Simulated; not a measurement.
Compare A (`C=CC(C=C)=CC`) with its isomer B (`CC1(C)C=CC=C1`).

Gas-phase electronic energies from the program, PBE0-D4/def2-TZVP geometries. CCSD(T)/CBS adds triple-zeta CCSD(T) − MP2 to the extrapolated MP2 energy (def2 sets, frozen cores). DFT in def2-TZVPP. B3LYP here is the variant with VWN-RPA as its local correlation; programs differ in this. One conformer a species, not always the lowest.

Task: Which isomer does CCSD(T)/CBS put lower? Give the gap. (Best estimate.)

Result: the program gave: B, by 80.2 kJ/mol.

Task: Give E(B) − E(A) in kJ/mol with MP2/def2-TZVPP, PBE-D4, B2PLYP, r2SCAN-D4, B3LYP, BLYP-D4, CCSD(T)/def2-TZVPP. (Best estimate.)

Result: the program gave: MP2/def2-TZVPP -97.8, PBE-D4 -73.0, B2PLYP -68.3, r2SCAN-D4 -75.3, B3LYP -53.2, BLYP-D4 -47.0, CCSD(T)/def2-TZVPP -80.6. None reverses the order clearly.

Largest T1 diagnostic: 0.011.

At CCSD(T), def2-SVP lies −6.8 kJ/mol from the extrapolated value and def2-TZVPP −0.4 kJ/mol. The D4 term adds −6.3 kJ/mol with B3LYP and −3.1 kJ/mol with PBE0; it sums over pairs of atoms, weighted by their polarisabilities, and B3LYP, whose exchange is more repulsive, gets the larger term.

Wall times of runs on species here (17 atoms): BLYP-D4/def2-TZVPP single point (2 runs), 2.2 to 2.4 s each; PBE0-D4/def2-TZVP relaxation (2 runs), 10 to 60 s each. They ran on one NVIDIA H100 GPU, with 2 threads of AMD EPYC 7R13. The hosts and some GPUs were shared, so the times are rough. The program was a development build.
